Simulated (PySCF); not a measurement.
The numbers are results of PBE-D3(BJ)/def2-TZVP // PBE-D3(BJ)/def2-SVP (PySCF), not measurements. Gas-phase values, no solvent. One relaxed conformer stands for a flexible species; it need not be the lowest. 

Reference species: [Ti(CH3)4] (neutral, multiplicity 1).

```
Quantity         Result
-------------  --------
HOMO–LUMO gap   3.49 eV
HOMO           -6.14 eV
```

Changed species: [Ti(CH3)2(Br)2] (2 of 4 CH3 replaced by Br; the reference has 0 of 4 CH3 replaced by Br).

Problem. What does the change do to the HOMO–LUMO gap and HOMO?

Solution. the HOMO–LUMO gap falls by 0.28 eV, to 3.21 eV; the HOMO falls by 0.81 eV, to -6.95 eV.
